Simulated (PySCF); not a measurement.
## SMILES S1C=CC(Br)=C1, C4H3BrS

Geometry:
```csv
atom,x (Å),y (Å),z (Å)
Br1,2.396,-1.337,-0.215
C2,0.843,-0.306,-0.056
C3,-0.466,-0.868,-0.082
C4,-1.419,0.090,0.045
S5,-0.742,1.654,0.194
C6,0.849,1.044,0.089
H7,-0.667,-1.927,-0.192
H8,-2.492,-0.045,0.059
H9,1.707,1.700,0.137
```

Method: PySCF 2.14.0, UKS LC-wPBE/6-31G* four-point reorganisation energy, gas phase. Geometry: LC-wPBE/6-31G*.

The calculation is non-relativistic, which matters for the atoms heavier than Zn.

**Question.** What is the inner reorganisation energy for hole transfer, with the ionisation energy?

**Answer.** λ = 0.245 (surface of the oxidised species) + 0.247 (surface of the starting species) = 0.492 eV. The ionisation energy is 9.05 eV vertical and 8.81 eV adiabatic without zero-point energy; at the relaxed geometry of the oxidised species the two energies differ by 8.56 eV. Largest bond changes: C6–C2 1.357 → 1.435 Å, Br1–C2 1.871 → 1.807 Å, S5–C6 1.708 → 1.661 Å, C4–S5 1.710 → 1.746 Å, C2–C3 1.425 → 1.409 Å. ⟨S²⟩ of the relaxed oxidised species 0.774.

The PySCF run behind this (9 atoms in its input) took 61 s of wall time on one thread of Intel Xeon at 2.5 GHz, with a peak memory of 0.66 GiB. The host was shared with other jobs.
